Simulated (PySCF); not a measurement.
Structure revision by computed shifts

A compound C5H9ClOSi gives the data below (simulated from a calculation) and was assigned the structure `O=C=C(CCl)CC[SiH3]`.

13C{1H} NMR (computed): δ 186.2 (C), 46.4 (CH), 28.5 (CH2, 2C), 8.8 (CH).

1H NMR (300 MHz, computed): δ 3.88 (d, 3H), 3.48 (m, 1H), 2.78 (m, 2H), 2.02 (m, 2H), 1.73 (m, 1H).

How the numbers were obtained: GFN2-xTB structure, PBE0/pcSseg-1 with gauge-including orbitals, in PySCF (relativity neglected, one computed conformer, isolated molecule, one averaged value for each set of equivalent atoms).

Scale: 1H and 13C vs TMS (reference shieldings calculated alike).

Problem. Compare with the shifts computed for the proposed structure, pairing carbons in order of shift.

Solution. Atom-mapped SMILES (the numbers label the heavy atoms): `[O:1]=[C:2]=[C:3]([CH2:4][Cl:5])[CH2:6][CH2:7][SiH3:8]`. Each H is labelled by its parent atom.

```tsv
atom	computed for proposal	given list	difference
C2	205.4	186.2	+19.2
C4	51.8	46.4	+5.4
C3	38.7	28.5	+10.2
C6	27.0	28.5	-1.5
C7	12.8	8.8	+4.0
```

The rms difference is 10.2 ppm and the largest +19.2 ppm at C2 (central carbon of a ketene). The proposal also would give 5 carbon signals, not 4. The carbon types in order of shift don't match either: C, CH2, C, CH2, CH2 for the proposal against C, CH, CH2, CH2, CH in the data. The proposal doesn't fit.

Problem. Which isomer fits?

Solution. SMILES ClC(=O)[C@H]1C[C@H]([SiH3])C1.

Carbon types of the structure: 1 × C, 2 × CH, 2 × CH2, leaving 3 H on heteroatoms. δC 186.2: carbonyl carbon. δC 46.4: sp3 CH α to a carbonyl; the adjacent C=O deshields it moderately. δC 28.5: sp3 CH2 in a ring; a saturated carbon with 2 carbon neighbours and no heteroatom attached. δC 8.8: sp3 CH bonded to Si; an electropositive neighbour leaves it electron-rich and shielded.

Other isomers checked: C#C[Si@@H](Cl)[C@@H](C)OC (rms 48.4 ppm).

The shifts were computed for this structure.

Carbons that carry Cl, above all several Cl atoms, come out too deshielded, partly because spin–orbit coupling is missing. Shifts are as computed. Against solution values, carbons near 30 ppm lie about +3 ppm off and those near 130 ppm about +5 ppm; carbons on Cl a further +6 ppm. Of 1211 compounds with measured shifts, 218 miss one by over three times the rms of a fit or turn the order of signals round; such compounds aren't used in these exercises. Multiplicities follow the n + 1 count of equivalent neighbours, as no J values were calculated; m marks all less simple cases, F and P coupling included.

Time and hardware: 3 timed runs behind this (PBE0/pcSseg-1 NMR shielding; inputs of 17 atoms) took 33 to 82 s of wall time each, on one thread of Arm Neoverse V1 or Arm Neoverse V2 (where recorded). Some hosts were shared with other jobs.
